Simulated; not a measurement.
Reactions of C₂H₈SSi (`CCS[SiH3]`).

Program: an electronic-structure code. Geometries: PBE0-D4/def2-TZVP. ΔE: electronic, gas phase. CCSD(T)/CBS adds triple-zeta CCSD(T) − MP2 to the extrapolated MP2 energy (def2 sets, frozen cores). Small cases extrapolate CCSD(T) itself. Functionals use def2-TZVPP. Open shells (•) are unrestricted, without spin–orbit coupling. Spin–orbit coupling would lower the free atoms: a little for C, S, Si. Bonds to Ga, Se are less sure, by a few kJ/mol each and by 10 to 20 or more in all where they break to atoms, as the def2 sets lack core-valence functions. Scalar relativity is left out up to krypton. One conformer a species, not always the lowest.

```tsv
reaction	MP2/CBS(def2) (kcal/mol)	PBE-D4 (kcal/mol)	r2SCAN-D4 (kcal/mol)	CCSD(T)/CBS(def2) (kcal/mol)
`CCS[SiH3]` + CH₃SH → `CSCS[SiH3]` + CH₄	-4.4	-4.5	-3.6	-2.8
`CCS[SiH3]` → 2 C• + 8 H• + S• + Si•	997.3	1000.6	994.9	993.9
`CCS[SiH3]` + `N=C(Cl)CO` → `CCS[SiH2]Cl` + `N=CCO`	-33.2	-29.2	-30.4	-32.7
`CCS[SiH3]` → `CS[SiH3]` + `[CH2]` (triplet)	108.4	106.1	99.3	105.0
`CCS[SiH3]` + `FB[SeH]` → `CC[Se]BF` + `[SiH3]S`	-3.2	-2.5	-2.7	-3.0
`CCS[SiH3]` + `N[SiH](S)Cl` → `CN[SiH](S)Cl` + `CS[SiH3]`	10.6	8.8	9.6	9.9
`CCS[SiH3]` + `CNB[SiH3]` → `CN(C)B[SiH3]` + `CS[SiH3]`	7.2	6.3	6.7	6.8
`CCS[SiH3]` + `CB([SiH3])[SiH3]` → `[SiH3]B([SiH3])[SiH3]` + `CCSC`	27.8	24.3	26.0	25.7
`CCS[SiH3]` + `N[SiH2]F` → `F[SiH2]N[SiH3]` + `CCS`	1.4	3.0	1.8	0.7
`CCS[SiH3]` + `[OH][Ga]([F])[F]` → `[F][Ga]([F])[O][SiH3]` + `CCS`	-9.0	-5.6	-8.5	-9.8
```

Largest T1 diagnostic: 0.015, for `[SiH3]B([SiH3])[SiH3]`.

Extrapolated directly: `CCS[SiH3]` → 2 C• + 8 H• + S• + Si•.

Wall times of runs on species here (3 to 15 atoms): PBE-D4/def2-TZVPP single point (24 runs), 0.3 to 6 s each on 2 to 4 threads, plus one NVIDIA H100 GPU for one of the runs; PBE0-D4/def2-TZVP vibrational analysis (20 runs), 1.7 s to 6.6 min each on 2 to 4 threads, plus one NVIDIA H100 GPU for 2 of the runs. They ran on various AMD EPYC, Arm Neoverse and Intel Xeon processors (where recorded). Some hosts and some GPUs were shared, so the times are rough. The program was a development build.
